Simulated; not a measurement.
# Ligand exchange: Ge(CH3)(OH) + InH2(OH) → Ge(OH)2 + InH2(CH3)

Species: Ge(CH3)(OH), singlet; InH2(OH), singlet; Ge(OH)2, singlet; InH2(CH3), singlet. The partners trade CH3 for OH: Ge–CH3 and In–OH bonds give way to Ge–OH and In–CH3.

Shapes, held fixed at every level: PBE0-D4/def2-TZVP. Flexible molecules stand in one conformer, not always the lowest. Programs: an electronic-structure code. Electronic energies: no zero-point or thermal term.

```tsv
level	kind	ΔE (kJ/mol)	less CCSD(T)/def2-TZVPP	core time (sum over the molecules)
HF/def2-TZVPP	Hartree–Fock	-51.2	-4.5	–
SPW92/def2-TZVPP	LDA	-48.9	-2.2	8.3 s
PBE-D4/def2-TZVPP	GGA	-44.3	+2.4	16 s
r2SCAN-D4/def2-TZVPP	meta-GGA	-45.5	+1.2	30 s
wB97M-V/def2-TZVPP	range-separated hybrid	-50.6	-3.9	62 s
B2PLYP/def2-TZVPP	double hybrid	-48.2	-1.5	33 s
MP2/def2-TZVPP	perturbation theory	-50.5	-3.8	–
CCSD(T)/def2-TZVPP	coupled cluster or CI	-46.7	0.0	2.2 min
```

The highest level, CCSD(T)/def2-TZVPP, gives ΔE = -46.7 kJ/mol; the levels span -51.2 to -44.3. The column of differences is taken from that level and isn't an error. No measured value is set beside it here. For atoms past krypton def2 sets carry core potentials with scalar relativity. Relativity is left out for Ge. Outer-core shells of Ge, In are correlated, in sets that cover them unevenly. Core time is wall time times threads, on shared x86 and Arm servers, and rough.

Cost: 27 timed runs behind this (inputs of 5 to 7 atoms) took 0.6 s to 2.5 min of wall time each (median 3.4 s), on 2 threads of AMD EPYC 7R13 (where recorded), plus one NVIDIA H100 GPU for one of the runs. Some hosts and some GPUs were shared, so the times are rough. The program was a development build.
